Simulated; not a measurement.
Reactions of `[Cl][GeH2][Cl]`.

Gas-phase electronic energies from the program, PBE0-D4/def2-TZVP geometries. CCSD(T)/CBS is the MP2 limit (def2-TZVPP, def2-QZVPP) plus CCSD(T) − MP2 in def2-TZVPP, frozen cores. This one scheme is used for every species, atoms too. Functionals use def2-TZVPP. B3LYP here is the variant with VWN-RPA as its local correlation; programs differ in this. Open shells (•) are unrestricted, without spin–orbit coupling. Spin–orbit coupling would lower the free atoms: a little for Cl; clearly for Ge. Elements past krypton have def2 core potentials. Bonds to Br, Ge, I are less sure, by a few kJ/mol each and by 10 to 20 or more in all where they break to atoms, as the def2 sets lack core-valence functions. Scalar relativity is left out up to krypton. One conformer a species, not always the lowest.

```tsv
reaction	CCSD(T)/CBS(def2) (kJ/mol)
`[Cl][GeH2][Cl]` → `[Cl][GeH][Cl]`• + H•	373
`[Cl][GeH2][Cl]` + HI → `[Cl][GeH2][I]` + HCl	?
`[Cl][GeH2][Cl]` + `[SiH3]`• → `[Cl][GeH][Cl]`• + SiH₄	-34
`[Cl][GeH2][Cl]` + H₂S → `[SH][GeH2][Cl]` + HCl	22
`[Cl][GeH2][Cl]` → Cl₂ + `[GeH2]`	482
`[Cl][GeH2][Cl]` → 2 Cl• + Ge• + 2 H•	?
`[Cl][GeH2][Cl]` + H–F → `[F][GeH2][Cl]` + HCl	15
`[Cl][GeH2][Cl]` + `N=CS` → `S/C=[N]/[GeH2][Cl]` + HCl	56
`[Cl][GeH2][Cl]` + `[OH]`• → `[Cl][GeH][Cl]`• + H₂O	-157
`[Cl][GeH2][Cl]` + HBr → `[Cl][GeH2][Br]` + HCl	?
```

Fill in the missing values. (An estimate is asked.)

Computed: `[Cl][GeH2][Cl]` + HI → `[Cl][GeH2][I]` + HCl: -12.4 kJ/mol; `[Cl][GeH2][Cl]` → 2 Cl• + Ge• + 2 H•: +1332.1 kJ/mol; `[Cl][GeH2][Cl]` + HBr → `[Cl][GeH2][Br]` + HCl: -8.6 kJ/mol.

Largest T1 diagnostic: 0.015, for `[SiH3]`•.

Wall times of runs on species here (2 to 9 atoms): PBE0-D4/def2-TZVPP single point (19 runs), 0.15 to 4.3 s each on 2 to 4 threads; PBE0-D4/def2-TZVP relaxation (19 runs), 0.6 to 23 s each on 2 to 4 threads; CCSD(T)/def2-QZVPP single point (14 runs), 0.75 to 18 s each on 2 threads, plus one NVIDIA H100 GPU for 3 of the runs; MP2/def2-QZVPP single point (5 runs), 9 to 15 s each on 2 to 4 threads. The processor was AMD EPYC 7R13 (where recorded). Some hosts and some GPUs were shared with other jobs. The program was a development build.
